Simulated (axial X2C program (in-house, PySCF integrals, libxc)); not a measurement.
## Which molecule has these constants?

Computed with an in-house all-electron X2C program for linear molecules (integrals from PySCF), spin-free (one-electron X2C) or two-component (2c: spin–orbit coupling with atomic mean-field Coulomb and Gaunt terms, which also bring small scalar terms), in Dyall basis sets with cores contracted in-house; open shells are unrestricted.

A two-component CCSD(T) calculation in a Dyall 3-zeta basis gave Re = 2.212 Å, ωe = 366.1 cm⁻¹, De = 3.84 eV, Ω = 0.

Task: Which molecule is it?
A. GeCl⁺
B. GeF⁺
C. GeAt⁺
D. GeBr⁺
E. GeI⁺

Result: D. The others have GeI⁺ 2.421 Å and 297.3 cm⁻¹ (Ω = 0); GeCl⁺ 2.073 Å and 497.9 cm⁻¹ (Ω = 0); GeF⁺ 1.677 Å and 804.7 cm⁻¹ (Ω = 0); GeAt⁺ 2.530 Å and 248.3 cm⁻¹ (Ω = 0).

Frozen shells (counts by l): GeBr⁺ Br 3s2p1d, Ge 3s2p1d, 10 electrons correlated; GeI⁺ I 4s3p2d, Ge 3s2p1d, 10 electrons correlated; GeCl⁺ Ge 3s2p1d, Cl 2s1p, 10 electrons correlated; GeF⁺ Ge 3s2p1d, F 1s, 10 electrons correlated; GeAt⁺ At 5s4p3d1f, Ge 3s2p1d, 10 electrons correlated. Coupled cluster in natural virtuals with an MP2 remainder. Where the outer core of a metal is frozen, bonds come out longer and ionisation energies lower.

Each entry is the lowest single determinant of a limited PBE0 search at one distance. De goes to single-determinant-based atoms at the same level (for ions the charge split of lowest energy) and is withheld (n/a) where an atom does not fit its ground term or J level. Main or longest-lived isotopes. One determinant is a doubtful description, or other states lie close, for GeI⁺, GeAt⁺; these need not be ground states, and all values refer to the states named.

Timing: 5 timed runs behind this (inputs of 2 atoms) needed 28 to 31 s of wall time each (median 30 s), on one thread of Arm Neoverse V1 or Intel Xeon at 2.3 GHz (where recorded). Some hosts were shared with other jobs, which can slow a run.
